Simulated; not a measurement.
Reactions of C₃H₆FN (`C=CNCF`).

Program: an electronic-structure code. Geometries: PBE0-D4/def2-TZVP. ΔE: electronic, gas phase. CCSD(T)/CBS is the MP2 limit (def2-TZVPP, def2-QZVPP) plus CCSD(T) − MP2 in def2-TZVPP, frozen cores. This one scheme is used for every species. Double bonds are as drawn, so ΔE can hold a change between cis and trans. Functionals use def2-TZVPP. For Ga outer-core shells are correlated without core-valence functions, which leaves a few kJ/mol of doubt a bond. Scalar relativity is left out up to krypton. Each species was taken in one conformer, which may not be the lowest.

```json
{"reaction": "`C=CNCF` + `[GaH3]` → `C=CN[CH2][GaH2]` + H–F", "CCSD(T)/CBS(def2) (kcal/mol)": "-19.9"}
{"reaction": "`C=CNCF` → `CC(F)C=N`", "CCSD(T)/CBS(def2) (kcal/mol)": "-4.6"}
{"reaction": "`C=CNCF` + H₂ → `C=CNC` + H–F", "CCSD(T)/CBS(def2) (kcal/mol)": "?"}
{"reaction": "`C=CNCF` → `C=C(F)NC`", "CCSD(T)/CBS(def2) (kcal/mol)": "2.9"}
{"reaction": "`C=CNCF` → `CC(=N)CF`", "CCSD(T)/CBS(def2) (kcal/mol)": "-6.3"}
{"reaction": "`C=CNCF` → `C=C(N)CF`", "CCSD(T)/CBS(def2) (kcal/mol)": "-3.0"}
{"reaction": "`C=CNCF` → `C/C=N/CF`", "CCSD(T)/CBS(def2) (kcal/mol)": "-0.3"}
{"reaction": "`C=CNCF` + `C#CO` → `C#COC=C` + `NCF`", "CCSD(T)/CBS(def2) (kcal/mol)": "?"}
{"reaction": "`C=CNCF` → `NC1(F)CC1`", "CCSD(T)/CBS(def2) (kcal/mol)": "?"}
{"reaction": "`C=CNCF` → `NC/C=C\\F`", "CCSD(T)/CBS(def2) (kcal/mol)": "4.2"}
```

(1) Fill in the missing values. (Estimate.)

Largest T1 diagnostic: 0.015, for `C=CN[CH2][GaH2]`.

Results:

(1) The program gave: `C=CNCF` + H₂ → `C=CNC` + H–F: -17.3 kcal/mol; `C=CNCF` + `C#CO` → `C#COC=C` + `NCF`: +4.2 kcal/mol; `C=CNCF` → `NC1(F)CC1`: +2.6 kcal/mol.

Wall times of runs on species here (2 to 13 atoms): PBE0-D4/def2-TZVPP single point (16 runs), 0.05 to 3.5 s each on 2 to 4 threads, plus one NVIDIA H100 GPU for one of the runs; CCSD(T)/def2-TZVPP single point (16 runs), 0.1 s to 2.6 min each on 2 to 4 threads, plus one NVIDIA H100 GPU for one of the runs. They ran on various AMD EPYC, Arm Neoverse and Intel Xeon processors (where recorded). Some hosts and some GPUs were shared with other jobs. The program was a development build.
